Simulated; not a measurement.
Exchange energies: the exact (Fock) value of the Kohn-Sham orbitals and density-functional approximations, as 100 (|E| - |E exact|)/|E exact|, negative where the magnitude is too small. Species: Zr4+ [Kr]; Be2+ [He]; Th4+ [Rn]; Cn [Rn] 5f14 6d10 7s2. All-electron calculation, non-relativistic Kohn-Sham, PBE, spin-polarised, spherical densities, point nucleus. Program: a radial shooting solver on a logarithmic mesh with Libxc functionals. Every spin shell is full or empty, so the densities are truly spherical. Functionals are evaluated on that one density, not self-consistently.

functional           Zr4+      Be2+      Th4+        Cn
exact (hartree)  -109.439  -2.26464  -414.734  -595.266
LDA                 -5.39    -14.00     -3.66     -3.28
PBE                 -0.46     -1.58     -0.38     -0.35
revPBE              -0.29     -0.12     -0.30     -0.29
WC                  -0.98     -3.61     -0.64     -0.56
APBE                +0.35     0.00     +0.18     +0.15
TPSS                -0.19     +0.24     -0.50     -0.52
revTPSS             -0.88     +0.21     -0.94     -0.90
Tao-Mo              -0.74     +0.35     -0.87     -0.84
TASK                -2.36     +0.26     -1.77     -1.62
MVS                 +0.03     +0.29     +0.02     0.00

Time and hardware: 4 timed runs behind this took 0.07 to 0.33 s of wall time each, on one thread (processor not recorded).
